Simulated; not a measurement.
Values are calculated unless marked as measured or tabulated.
Ionisation of the radium ion Ra+, [Rn] 7s1, to Ra2+, [Rn], under several functionals. Scalar-relativistic Kohn-Sham, spin-polarised, spherical densities, finite nucleus; open shells are filled with parallel spins first (spin-orbit coupling, left out, can overturn this in heavy ions); a radial shooting solver on a logarithmic mesh with Libxc functionals. The NIST Atomic Spectra Database gives 10.147 eV (measured). Rank these functionals by the error of their Delta-SCF ionisation energy: BLYP; HCTH/407; LDA (Slater exchange, VWN5 correlation); OLYP; PW91.

Answer. From best to worst: HCTH/407 10.118 eV (-0.029); OLYP 10.044 eV (-0.104); BLYP 10.307 eV (+0.159); PW91 10.336 eV (+0.189); LDA (Slater exchange, VWN5 correlation) 10.493 eV (+0.346).

Cost: 10 timed runs behind this took 0.38 to 0.58 s of wall time each (median 0.41 s), on one thread (processor not recorded).
